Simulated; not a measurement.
The numbers below are computed, except where a source is named.
The cerium ion Ce2+, 56 electrons, occupied as [Xe] 4f2. Code: a radial shooting solver on a logarithmic mesh with Libxc functionals. Model: Dirac Kohn-Sham, OLYP, spin-unpolarised, spherical densities, finite nucleus; open shells are shared between the two j in proportion to 2j + 1; Fermi nuclear charge, rms radius 4.8771 fm.

Unscreened Slater integrals over Kohn-Sham orbitals (hartree). Large and small components are both included.

integral           value
F0(4f7/2,4f7/2)  0.77876
F2(4f7/2,4f7/2)  0.35007
F4(4f7/2,4f7/2)  0.21590
F6(4f7/2,4f7/2)  0.15429
F0(4f7/2,4f5/2)  0.78388
F2(4f7/2,4f5/2)  0.35270
F4(4f7/2,4f5/2)  0.21758
G2(4f7/2,4f5/2)  0.35224
G4(4f7/2,4f5/2)  0.21731
G6(4f7/2,4f5/2)  0.15532
F0(4f7/2,5p3/2)  0.56830
F2(4f7/2,5p3/2)  0.21850
G2(4f7/2,5p3/2)  0.13857
G4(4f7/2,5p3/2)  0.10202
F0(4f7/2,5p1/2)  0.58805
G4(4f7/2,5p1/2)  0.11084
F0(4f5/2,4f5/2)  0.78908
F2(4f5/2,4f5/2)  0.35540
F4(4f5/2,4f5/2)  0.21931
F0(4f5/2,5p3/2)  0.57033
F2(4f5/2,5p3/2)  0.21789
G2(4f5/2,5p3/2)  0.13688
G4(4f5/2,5p3/2)  0.10100
F0(4f5/2,5p1/2)  0.59028
G2(4f5/2,5p1/2)  0.14990
F0(5p3/2,5p3/2)  0.49687
F2(5p3/2,5p3/2)  0.26852
F0(5p3/2,5p1/2)  0.50799
G2(5p3/2,5p1/2)  0.27278
F0(5p1/2,5p1/2)  0.52013

Run time: the run behind this took 0.19 s (wall time) on one thread (processor not recorded).
